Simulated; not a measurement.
Species: CH7OSi2, net charge 0, doublet state. It need not be the lowest isomer of its formula. 
Geometry from a B3LYP-D3(BJ)/def2-TZVP optimisation:
```
O
Si 1 1.6353
Si 1 1.6388 2 148.64
H 2 1.4786 1 108.33 3 179.92
H 2 1.4820 4 109.51 1 -120.29
H 2 1.4820 4 109.51 5 -119.41
H 3 1.4860 1 109.48 2 -59.46
H 3 1.4861 7 107.47 1 -118.82
C 3 1.8325 7 110.74 8 -121.09
H 9 1.0840 3 122.61 7 -120.71
H 9 1.0847 10 115.01 3 179.97
```
Charge 0, spin multiplicity 2.

Basis-set convergence of Hartree-Fock and MP2 correlation energies (hartree) with the program. Cores are frozen in the correlated levels unless marked. UHF or UKS for open shells. No spin-orbit coupling. No relativistic terms.

```csv
basis,functions,E(HF),"E(corr, MP2)"
cc-pV(D+d)Z,109,-694.73257,-0.49571
cc-pV(T+d)Z,236,-694.80879,-0.62510
cc-pV(Q+d)Z,448,-694.82609,-0.67234
```

Extrapolating the two largest sets (X = 3 and 4) as X^-3: E(corr) = (64·(-0.67234) - 27·(-0.62510))/37 = -0.7068 Eh, an estimate of the basis-set limit. The largest set recovers 95.1 % of it, the smallest 70.1 %.
